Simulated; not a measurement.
A geometry optimisation was started from the structure below. CsF, multiplicity 3.

```xyz
2

Cs    -0.6105    -0.5193    -0.8184
F      0.6105     0.5193     0.8184
```
Charge 0, spin multiplicity 3.

**Question.** Does this structure survive relaxation with PBE0/def2-TZVP with def2 ECPs, unrestricted as run, and what comes out?

**Answer.** After 12 energy evaluations the energy has fallen by 12.9 kcal/mol and it ends as separated Cs + F (closest contact Cs1···F2 4.4 Å). Against the intended bonding: No longer counted as bonds: Cs1–F2 (2.29 → 4.37 Å). The end point (C∞v): minimum.

Final geometry:
```xyz
2

Cs    -1.1648    -0.9908    -1.5615
F      1.1648     0.9908     1.5615
```

At this level the state lies 113.7 kcal/mol above the end found at multiplicity 1. At the end point <S²> = 2.00. Spin–orbit coupling is left out, which matters for heavy atoms. Which piece holds the spin is not read from the run. Bonds are judged by distance (1.2 times the sum of covalent radii, 1.32 for bridging hydrogen, 1.5 where pieces are held stiffly; atoms across a flat four-ring of two O, N, S or halogen bridges, and doubly bridged s-block atoms, are not joined).
